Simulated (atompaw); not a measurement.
# PBE PAW (atompaw) dataset for astatine (At), scalar-relativistic all-electron reference.

The input file (atompaw 4.2.0.5):

```
At 85
GGA-PBE scalarrelativistic loggrid 2001 logderivrange -5 5 251
6 6 5 4 0 0
6 0 1.75
6 1 5.25
0 0 0
c
c
c
c
c
v
c
c
c
c
v
c
c
v
c
2
2.10 2.00 1.60 1.30
y
-0.05
n
y
2.3
n
y
-2.35
n
custom polynom2 7 10 vanderbiltortho sinc
bessel
1.60
2.10
2.10
2.10
2.10
2.10
PWSCFOUT
UPFDX 0.0125d0 UPFXMIN -7.d0 UPFZMESH 85.d0
END
```

Command:

```bash
atompaw < At.input > At.log
```

Resulting log (summary file):

```
[... start of the log left out ...]
   Valence                  :     -984.14787697965926

 PAW parameters:
       lmax =            2
         rc =    2.1074208699193417
        irc =         1474
   rc_shape =    2.0080417190900910
    rc_vloc =    1.6101645374438740
    rc_core =    1.3000609569342170
   Vloc: truncated form - Vps(r)=A.sin(qr)/r for r<rc
   Projector type: improved polynomial pseudization + Vanderbilt ortho.
   Sinc^2 compensation charge shape zeroed at   2.0080E+00

 Number of basis functions     6
 No.   n  nodes  l      Energy         Cp coeff         Occ
  1    6    5    0   -0.1441640E+01 -0.7354049E+01  0.1750000E+01
  2  999    6    0   -0.5000000E-01 -0.8938765E-01  0.0000000E+00
  3    6    4    1   -0.5017042E+00  0.7974328E+02  0.5250000E+01
  4  999    5    1    0.2300000E+01  0.2149826E+01  0.0000000E+00
  5    5    2    2   -0.2941092E+01  0.1999761E+03  0.1000000E+02
  6  999    3    2   -0.2350000E+01  0.2625168E+02  0.0000000E+00

 Eigenvalues of overlap operator (in the basis of projectors):
    1       -7.46039294E-04
    2        4.94299941E-02
    3        1.41864627E+00
    4        4.17063663E+00
    5        8.16008409E+01
    6        9.38894527E+01

The overlap operator has at least one negative eigenvalue!
It might be not positive definite...
Program is stopping.
This probably means that your projectors are too similar
or that your PAW basis is incomplete.
Advice: try to change your input parameters (f.i. : reference energies).
```

The run stopped because the overlap operator built from these waves and projectors is not positive definite.

The run took about 6.3 s on one core of a shared server CPU.
